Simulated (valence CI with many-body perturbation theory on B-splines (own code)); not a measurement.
## Forbidden lines of Cn63+

Computed by valence CI with perturbative core correlation (CI+MBPT): three valence electrons over a frozen Dirac-Fock core [Kr] 4d10, a basis of 8 s, 8 p, 9 d, 9 f, 6 g, 3 h, 2 i functions for each j, with the one-electron correlation potential Σ1, the two-electron term Σ2, the three-electron term Σ3, Breit, model QED; selected CI, second order for the rest, scaled by the run's own slope (own B-spline code, finite nucleus).

No measured spectrum was set against this ion. As an estimate, large intervals hold to a few tenths of a per cent, small ones and those within an open d or f shell to about a per cent. Core correlation moves these levels by up to 12000 cm⁻¹, and in measured spectra 5 to 20 % of such shifts remained as error; rates that hang on mixing are uncertain with them. Only levels of the ground parity were solved; by the run's estimate the other parity begins above the list, which can be wrong where configurations are misplaced. The start configuration was taken from a lighter ion of the sequence.

Lines 1 to 50 of 120 in falling wavelength, among levels below 1364400 cm⁻¹, chosen from the decays that carry over 1 % of a level's rate. Wavelengths and rates use the calculated energies. Electric multipoles are in the length gauge, E1 and E2 with the static RPA response of the core. S is in atomic units (e²a₀⁴ for E2 and M2, e²a₀⁶ for E3), for M1 in squared Bohr magnetons. Weak lines are less certain than strong ones. Lines between different terms over intervals too small for the method are left out, as are lines whose strength nearly cancels. The highest levels of a list are the least certain.

Levels are named by their leading jj configuration (3d3/2^4 stands for four electrons in 3d with j = 3/2), which in mixed levels can hold well under half, so a name can repeat and another be missing. Letters in brackets count levels of one name in rising energy.

```
λ vac (nm)                       Upper                       Lower  Type   A (s⁻¹)  S (a.u.)
     281.8   (4f5/2^2 4f7/2) J=9/2 [b]  (4f5/2^2 4f7/2) J=11/2 [b]    M1  2.67e+02  2.22e+00
     274.9      (4f5/2^2 4f7/2) J=15/2      (4f5/2^2 4f7/2) J=13/2    M1  3.05e+02  3.76e+00
     183.4             (4f5/2^3) J=5/2             (4f5/2^3) J=3/2    M1  3.56e+01  4.89e-02
     168.8   (4f5/2^2 4f7/2) J=9/2 [b]   (4f5/2^2 4f7/2) J=7/2 [b]    M1  1.85e+03  3.31e+00
     144.8  (4f5/2^2 4f7/2) J=11/2 [b]      (4f5/2^2 4f7/2) J=13/2    M1  5.12e+02  6.92e-01
     138.1      (4f5/2^2 4f7/2) J=13/2  (4f5/2^2 4f7/2) J=11/2 [a]    M1  4.05e+03  5.55e+00
     99.15  (4f5/2^2 4f7/2) J=11/2 [b]   (4f5/2^2 4f7/2) J=9/2 [a]    M1  1.18e+03  5.10e-01
     77.13   (4f5/2^2 4f7/2) J=7/2 [c]   (4f5/2^2 4f7/2) J=9/2 [b]    M1  3.55e+03  4.84e-01
     73.34   (4f5/2^2 4f7/2) J=9/2 [b]   (4f5/2^2 4f7/2) J=9/2 [a]    M1  2.16e+03  3.16e-01
     73.02             (4f5/2^3) J=5/2             (4f5/2^3) J=9/2    E2  3.96e+00  4.41e-03
     70.71  (4f5/2^2 4f7/2) J=11/2 [b]  (4f5/2^2 4f7/2) J=11/2 [a]    M1  1.35e+03  2.12e-01
     59.39   (4f5/2^2 4f7/2) J=7/2 [c]   (4f5/2^2 4f7/2) J=5/2 [b]    M1  1.88e+04  1.17e+00
     56.95   (4f5/2 4f7/2^2) J=7/2 [c]   (4f5/2 4f7/2^2) J=7/2 [a]    M1  6.24e+03  3.42e-01
     56.52   (4f5/2^2 4f7/2) J=9/2 [b]  (4f5/2^2 4f7/2) J=11/2 [a]    M1  5.19e+02  3.47e-02
     55.66   (4f5/2 4f7/2^2) J=5/2 [c]   (4f5/2 4f7/2^2) J=5/2 [b]    M1  1.06e+04  4.05e-01
     52.94   (4f5/2^2 4f7/2) J=7/2 [c]   (4f5/2^2 4f7/2) J=7/2 [b]    M1  2.72e+03  1.20e-01
     51.74   (4f5/2 4f7/2^2) J=5/2 [c]   (4f5/2 4f7/2^2) J=3/2 [b]    M1  2.97e+04  9.17e-01
     45.30   (4f5/2 4f7/2^2) J=5/2 [b]   (4f5/2^2 4f7/2) J=7/2 [c]    M1  1.79e+04  3.71e-01
     43.01   (4f5/2^2 4f7/2) J=7/2 [c]   (4f5/2^2 4f7/2) J=5/2 [a]    M1  1.00e+04  2.37e-01
     42.32   (4f5/2 4f7/2^2) J=7/2 [b]   (4f5/2^2 4f7/2) J=7/2 [c]    M1  1.31e+05  2.95e+00
     38.21            (4f7/2^3) J=15/2      (4f5/2 4f7/2^2) J=17/2    M1  2.19e+04  7.26e-01
     37.15   (4f5/2 4f7/2^2) J=9/2 [c]   (4f5/2^2 4f7/2) J=7/2 [c]    M1  3.37e+04  6.40e-01
     35.84   (4f5/2^2 4f7/2) J=5/2 [a]             (4f5/2^3) J=5/2    M1  6.04e+04  6.19e-01
     35.43   (4f5/2^2 4f7/2) J=3/2 [a]             (4f5/2^3) J=5/2    M1  3.91e+04  2.58e-01
     35.42   (4f5/2^2 4f7/2) J=7/2 [a]             (4f5/2^3) J=5/2    M1  2.15e+04  2.84e-01
     34.83  (4f5/2 4f7/2^2) J=11/2 [a]  (4f5/2^2 4f7/2) J=11/2 [b]    M1  4.73e+04  8.90e-01
     34.24   (4f5/2 4f7/2^2) J=9/2 [b]   (4f5/2^2 4f7/2) J=9/2 [b]    M1  2.04e+05  3.04e+00
     33.38  (4f5/2 4f7/2^2) J=13/2 [a]      (4f5/2^2 4f7/2) J=13/2    M1  1.56e+05  3.01e+00
     33.24   (4f5/2 4f7/2^2) J=7/2 [c]   (4f5/2^2 4f7/2) J=7/2 [c]    M1  1.59e+05  1.74e+00
     32.86   (4f5/2 4f7/2^2) J=3/2 [a]   (4f5/2^2 4f7/2) J=3/2 [b]    M1  2.68e+04  1.41e-01
     32.72   (4f5/2 4f7/2^2) J=3/2 [a]   (4f5/2^2 4f7/2) J=5/2 [b]    M1  7.70e+04  4.00e-01
     31.84  (4f5/2 4f7/2^2) J=11/2 [b]   (4f5/2^2 4f7/2) J=9/2 [b]    M1  1.55e+05  2.23e+00
     31.83   (4f5/2 4f7/2^2) J=7/2 [a]   (4f5/2^2 4f7/2) J=7/2 [b]    M1  1.02e+05  9.72e-01
     31.39      (4f5/2 4f7/2^2) J=15/2      (4f5/2^2 4f7/2) J=15/2    M1  3.74e+05  6.85e+00
     31.00   (4f5/2^2 4f7/2) J=7/2 [b]             (4f5/2^3) J=5/2    M1  7.55e+05  6.67e+00
     30.36   (4f5/2 4f7/2^2) J=5/2 [a]   (4f5/2^2 4f7/2) J=3/2 [b]    M1  8.16e+04  5.08e-01
     29.98   (4f5/2^2 4f7/2) J=5/2 [a]             (4f5/2^3) J=3/2    M1  5.66e+05  3.39e+00
     29.77             (4f7/2^3) J=9/2   (4f5/2 4f7/2^2) J=9/2 [b]    M1  8.58e+04  8.39e-01
     29.69   (4f5/2^2 4f7/2) J=3/2 [a]             (4f5/2^3) J=3/2    M1  5.51e+05  2.14e+00
     29.61            (4f7/2^3) J=15/2      (4f5/2 4f7/2^2) J=15/2    M1  4.60e+05  7.09e+00
     29.49   (4f5/2 4f7/2^2) J=9/2 [a]   (4f5/2^2 4f7/2) J=7/2 [a]    M1  3.16e+05  3.00e+00
     29.25  (4f5/2^2 4f7/2) J=11/2 [a]             (4f5/2^3) J=9/2    M1  1.11e+06  1.23e+01
     29.25            (4f7/2^3) J=11/2  (4f5/2 4f7/2^2) J=11/2 [b]    M1  3.53e+05  3.93e+00
     29.15   (4f5/2^2 4f7/2) J=5/2 [b]             (4f5/2^3) J=5/2    M1  4.37e+05  2.40e+00
     29.03   (4f5/2^2 4f7/2) J=3/2 [b]             (4f5/2^3) J=5/2    M1  2.46e+05  8.95e-01
     28.61  (4f5/2 4f7/2^2) J=11/2 [b]  (4f5/2^2 4f7/2) J=11/2 [b]    M1  4.47e+05  4.66e+00
     28.56       (4f5/2 4f7/2^2) J=1/2   (4f5/2^2 4f7/2) J=3/2 [b]    M1  6.83e+05  1.18e+00
     28.50       (4f5/2 4f7/2^2) J=1/2       (4f5/2^2 4f7/2) J=1/2    M1  8.57e+04  1.47e-01
     28.47   (4f5/2 4f7/2^2) J=5/2 [a]   (4f5/2^2 4f7/2) J=7/2 [b]    M1  1.25e+05  6.44e-01
     28.46   (4f5/2 4f7/2^2) J=9/2 [b]   (4f5/2^2 4f7/2) J=7/2 [b]    M1  8.92e+05  7.63e+00
```

The run behind this needed 84 s of wall time on one thread of Intel Xeon at 2.3 GHz. The host was shared with other jobs.
